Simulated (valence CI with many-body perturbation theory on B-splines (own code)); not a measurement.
# Hs XCIV: calculated level list

Computed by configuration interaction combined with many-body perturbation theory (CI+MBPT): five valence electrons over a frozen Dirac-Fock core [Ne], a basis of 9 s, 9 p, 8 d, 6 f, 3 g, 1 h functions for each j, with the one-electron correlation potential Σ1 (screened to all orders), the two-electron term Σ2, the three-electron term Σ3, Breit, model QED; selected single and double excitations, second order for the rest (own B-spline code, finite nucleus).

The last digits are not significant, and no measured levels were compared; by estimate large intervals hold to a few tenths of a per cent, small ones and those within an open d or f shell to about a per cent. Among the levels kept, up to 620 cm⁻¹ of a level comes from second order outside the variational space, and about a tenth of that is noise between levels of different J, which matters for small intervals.

Levels 46 to 53 of 53, with energies above the lowest level, (3s^2 3p1/2^2 3p3/2) J=3/2. "Leading %" is the weight of the configuration and term that name the level; weights of strongly mixed levels are sums over their largest components and can fall short. In the jj column 3d3/2^4 stands for four electrons in 3d with j = 3/2. Lifetimes count E1, E2, E3, M1 and M2 decay at the calculated energies, and are blank where another channel may lead or the interval is too uncertain; long ones can be off by a factor of two.

```json
{"No.": "46", "Configuration": "3s 3p3 3d", "Term": "2P°", "J": "3/2", "E (eV)": "3647.0", "Leading %": "25", "Second component": "10 % 3s 3p3 3d 4P°", "Lifetime": "56.4 fs", "Leading jj": "3s 3p1/2^2 3p3/2 3d5/2 (76 %)"}
{"No.": "47", "Configuration": "3s2 3p 3d2", "Term": "2F°", "J": "5/2", "E (eV)": "3649.2", "Leading %": "11", "Second component": "11 % 3s2 3p 3d2 2D°", "Lifetime": "92.3 fs", "Leading jj": "3s^2 3p1/2 3d3/2 3d5/2 (53 %)"}
{"No.": "48", "Configuration": "3s2 3p 3d2", "Term": "4D°", "J": "3/2", "E (eV)": "3651.0", "Leading %": "43", "Second component": "17 % 3s2 3p 3d2 2D°", "Lifetime": "174 fs", "Leading jj": "3s^2 3p1/2 3d3/2 3d5/2 (95 %)"}
{"No.": "49", "Configuration": "3s2 3p 3d2", "Term": "2H°", "J": "9/2", "E (eV)": "3654.7", "Leading %": "56", "Second component": "31 % 3s2 3p 3d2 2G°", "Lifetime": "385 fs", "Leading jj": "3s^2 3p1/2 3d3/2 3d5/2 (99 %)"}
{"No.": "50", "Configuration": "3s2 3p 3d2", "Term": "4P°", "J": "1/2", "E (eV)": "3658.5", "Leading %": "38", "Second component": "23 % 3s2 3p 3d2 4D°", "Lifetime": "319 fs", "Leading jj": "3s^2 3p1/2 3d3/2 3d5/2 (77 %)"}
{"No.": "51", "Configuration": "3s2 3p 3d2", "Term": "4D°", "J": "5/2", "E (eV)": "3728.7", "Leading %": "13", "Second component": "12 % 3s2 3p 3d2 4F°", "Lifetime": "4.61 fs", "Leading jj": "3s^2 3p1/2 3d3/2 3d5/2 (66 %)"}
{"No.": "52", "Configuration": "3s2 3p 3d2", "Term": "2F°", "J": "7/2", "E (eV)": "3729.7", "Leading %": "40", "Second component": "23 % 3s2 3p 3d2 2G°", "Lifetime": "5.30 fs", "Leading jj": "3s^2 3p1/2 3d3/2 3d5/2 (80 %)"}
{"No.": "53", "Configuration": "3s2 3p 3d2", "Term": "2P°", "J": "3/2", "E (eV)": "3742.7", "Leading %": "22", "Second component": "16 % 3s2 3p 3d2 4D°", "Lifetime": "4.64 fs", "Leading jj": "3s^2 3p1/2 3d3/2 3d5/2 (74 %)"}
```

The run behind this took 2.8 min of wall time on one thread of Arm Neoverse V1. The host was shared with other jobs, which can slow a run.
